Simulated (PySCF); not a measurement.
**Highest orbital energy against ionisation energy along the 6p block**

Calculated with PySCF 2.14, no spin-orbit coupling. Each cell gives −ε(HOMO) / ΔSCF in eV; NIST values include spin-orbit coupling, (s) semi-empirical, (t) theoretical.

```tsv
species	UHF	LDA	PBE	PBE0	r2SCAN	NIST (lowest levels)
Tl (aug-cc-pVQZ-PP with ECP60MDF, ECP)	5.249 / 5.014	2.763 / 5.583	2.695 / 5.425	3.435 / 5.441	2.909 / 5.506	6.108
Pb (aug-cc-pVQZ-PP with ECP60MDF, ECP)	6.942 / 6.563	4.008 / 7.160	3.922 / 6.978	4.797 / 7.014	4.199 / 7.094	7.417
Bi (aug-cc-pVQZ-PP with ECP60MDF, ECP)	8.682 / 8.206	5.286 / 8.753	5.197 / 8.567	6.206 / 8.639	5.559 / 8.762	7.286
Po (aug-cc-pVQZ-PP with ECP60MDF, ECP)	7.966 / 7.264	5.161 / 8.611	4.992 / 8.308	5.941 / 8.287	5.190 / 8.257	8.418
At (aug-cc-pVQZ-PP with ECP60MDF, ECP)	9.775 / 8.973	6.526 / 10.260	6.351 / 9.949	7.424 / 9.960	6.600 / 9.925	9.318
Rn (aug-cc-pVQZ-PP with ECP60MDF, ECP)	11.631 / 10.748	7.914 / 11.918	7.741 / 11.610	8.944 / 11.664	8.075 / 11.665	10.748
```

Problem. How far is −ε(HOMO) from ΔSCF on average for each method, and why?

Solution. UHF 0.58 eV; LDA -3.44 eV; PBE -3.32 eV; PBE0 -2.38 eV; r2SCAN -3.11 eV. Hartree-Fock orbital energies lack relaxation and so exceed the ΔSCF value; semilocal functionals have convex E(N) from self-interaction, so their HOMO lies far too high; exact exchange moves hybrids part of the way back.

Cost: 3 of the runs behind this (PySCF) needed 33 to 53 s of wall time each, on one thread of Arm Neoverse N1. The hosts were shared with other jobs. Work shared with other runs, such as the integrals, isn't counted.
